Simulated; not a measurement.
Species: C2H7AlO (charge 0, singlet). SMILES: [CH3][Al]([CH3])[OH]
Coordinates optimised at B3LYP-D3(BJ)/def2-TZVP:
```xyz
11

C      1.7789    -0.7420     0.1083
Al    -0.0081     0.0485    -0.0045
C     -1.6499    -1.0012     0.0396
O     -0.2085     1.7391    -0.1494
H      1.9033    -1.2902     1.0475
H      2.5830    -0.0054     0.0479
H      1.9354    -1.4693    -0.6945
H     -2.5387    -0.3714    -0.0275
H     -1.6839    -1.7191    -0.7856
H     -1.7218    -1.5872     0.9610
H      0.5212     2.3589    -0.1823
```

Property: vertical ionisation energy (to the doublet state of charge +1; each state is the SCF solution reached for its spin), in eV. Cores are frozen in the correlated levels unless marked. Open shells are spin-unrestricted. No spin-orbit coupling. No relativistic terms. CBS marks a two-point X^-3 extrapolation of the correlation energy; Hartree-Fock from the larger set. The bracket is a focal-point correction in the basis named.

```json
[
 {"level": "HF/aug-cc-pV(T+d)Z", "program": "unnamed code", "vertical ionisation energy (eV)": "9.24"},
 {"level": "HF/aug-cc-pV(Q+d)Z", "program": "unnamed code", "vertical ionisation energy (eV)": "9.24"}
]
```

Problem. Estimate the value at RI-MP2/CBS(aug-cc-pV(T+d)Z,aug-cc-pV(Q+d)Z)+[CCSD(T)-MP2]/aug-cc-pV(T+d)Z as computed with an electronic-structure code.

Solution. 10.16 eV
